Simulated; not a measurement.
Start from `N=[C](S)[GeH3]` and change one atom or group to get `N=[C](N)[GeH3]`.

PBE0-D4/def2-TZVP geometries, multiplicity 1. Each molecule was computed in one conformer, which needn't be the lowest.

Scalar relativity is left out up to krypton.

```
                                        property  `N=[C](S)[GeH3]`
            HOMO–LUMO gap (PBE0/def2-TZVPP) / eV              6.78
               HOMO energy (PBE/def2-TZVPP) / eV             -6.18
              LUMO energy (PBE0/def2-TZVPP) / eV             -0.73
           LUMO energy (ωB97M-V/def2-TZVPP) / eV              1.44
              HOMO energy (PBE0/def2-TZVPP) / eV             -7.51
size of the dipole moment (B3LYP/def2-TZVPP) / D              1.56
```

Q: What does the change do to each property? (Estimate.)

A: Computed: 
| property | `N=[C](N)[GeH3]` | shift |
| --- | --- | --- |
| HOMO–LUMO gap (PBE0/def2-TZVPP) / eV | 7.38 | 0.60 |
| HOMO energy (PBE/def2-TZVPP) / eV | -5.84 | 0.34 |
| LUMO energy (PBE0/def2-TZVPP) / eV | 0.23 | 0.96 |
| LUMO energy (ωB97M-V/def2-TZVPP) / eV | 2.08 | 0.64 |
| HOMO energy (PBE0/def2-TZVPP) / eV | -7.16 | 0.35 |
| size of the dipole moment (B3LYP/def2-TZVPP) / D | 3.20 | 1.64 |

With PBE0 the HOMO rises by 0.35 eV and the LUMO rises by 0.96 eV, so the gap widens by about 0.61 eV. PBE moves the HOMO by 0.34 eV and ωB97M-V by 0.22 eV. Dipoles are sizes alone; their direction can turn.

B3LYP here is the variant with VWN-RPA as its local correlation; programs differ in this.

Positive LUMOs are unbound, so they and the gaps depend on the basis.

Wall times of runs on species here (9 to 10 atoms): PBE0-D4/def2-TZVPP single point (2 runs), 2.6 s each; wB97M-V/def2-TZVPP single point (2 runs), 9 to 10 s each; PBE0-D4/def2-TZVP relaxation (2 runs), 34 to 73 s each. They ran on 4 threads of Arm Neoverse V1 or Arm Neoverse V2. The hosts were shared, so the times are rough. The program was a development build.
